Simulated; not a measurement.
Consider the formal exchange of groups at the Si–S bond: `B[SiH](C)S` + `CF` → `B[SiH](C)CF` + H₂S.

Isolated molecules relaxed with PBE0-D4/def2-TZVP; ΔE leaves out vibrations. CBS: MP2 limit from def2 TZ/QZ plus the TZ coupled-cluster correction, frozen cores. This one scheme is used for every species. DFT in def2-TZVPP. B3LYP here is the variant with VWN-RPA as its local correlation; programs differ in this. HSE06 is defined as in plane-wave codes. Each species was taken in one conformer, which may not be the lowest.

```json
{"level": "LDA (SPW92)", "ΔE (kJ/mol)": "73.7", "difference from CCSD(T)/CBS": "-7.2"}
{"level": "r2SCAN-D4", "ΔE (kJ/mol)": "80.8", "difference from CCSD(T)/CBS": "-0.1"}
{"level": "PBE0-D4", "ΔE (kJ/mol)": "82.0", "difference from CCSD(T)/CBS": "1.1"}
{"level": "B3LYP-D4", "ΔE (kJ/mol)": "78.4", "difference from CCSD(T)/CBS": "-2.5"}
{"level": "r2SCAN0-D4", "ΔE (kJ/mol)": "83.4", "difference from CCSD(T)/CBS": "2.5"}
{"level": "HSE06-D4", "ΔE (kJ/mol)": "82.2", "difference from CCSD(T)/CBS": "1.3"}
{"level": "PBE-QIDH", "ΔE (kJ/mol)": "84.9", "difference from CCSD(T)/CBS": "4.0"}
{"level": "PBE", "ΔE (kJ/mol)": "77.9", "difference from CCSD(T)/CBS": "-3.0"}
{"level": "BLYP", "ΔE (kJ/mol)": "74.1", "difference from CCSD(T)/CBS": "-6.8"}
{"level": "PBE0", "ΔE (kJ/mol)": "81.5", "difference from CCSD(T)/CBS": "0.6"}
{"level": "CAM-B3LYP", "ΔE (kJ/mol)": "74.5", "difference from CCSD(T)/CBS": "-6.4"}
{"level": "RPA@PBE/def2-TZVPP", "ΔE (kJ/mol)": "73.7", "difference from CCSD(T)/CBS": "-7.2"}
{"level": "HF/def2-TZVPP", "ΔE (kJ/mol)": "84.5", "difference from CCSD(T)/CBS": "3.6"}
{"level": "CCSD/def2-TZVPP", "ΔE (kJ/mol)": "77.8", "difference from CCSD(T)/CBS": "-3.1"}
{"level": "MP2/def2-QZVPP", "ΔE (kJ/mol)": "86.7", "difference from CCSD(T)/CBS": "5.8"}
{"level": "SCS-MP2/def2-QZVPP", "ΔE (kJ/mol)": "84.1", "difference from CCSD(T)/CBS": "3.2"}
{"level": "CCSD(T)/CBS", "ΔE (kJ/mol)": "80.9", "difference from CCSD(T)/CBS": "0"}
```

Largest T1 diagnostic among the species: 0.011.

From PBE to PBE0 (25 % exact exchange), in def2-TZVPP and without D4, ΔE moves by +3.6 kJ/mol. At CCSD(T), def2-SVP lies −8.1 kJ/mol from the extrapolated value and def2-TZVPP −2.7 kJ/mol.

CCSD(T)/CBS has its own doubt, a few kJ/mol and more with outer-core shells, so smaller differences from it don't rank the levels.

Wall-clock times of runs on species here (3 to 13 atoms): HSE06-D4/def2-TZVPP single point, 0.65 s on 2 threads; B3LYP-D4/def2-TZVPP single point (4 runs), 0.25 to 13 s each on 2 to 4 threads; CCSD(T)/def2-SVP single point (4 runs), 0.15 to 8 s each on 2 to 4 threads; CCSD(T)/def2-QZVPP single point (2 runs), 8 to 16 s each on 2 threads; MP2/def2-QZVPP single point (2 runs), 32 to 56 s each on 2 to 4 threads; CCSD(T)/def2-TZVPP single point (4 runs), 0.3 s to 13 min each on 2 to 4 threads. They ran on Arm Neoverse N1 or Arm Neoverse V1 (where recorded). Some hosts were shared, so the times are rough. The program was a development build.
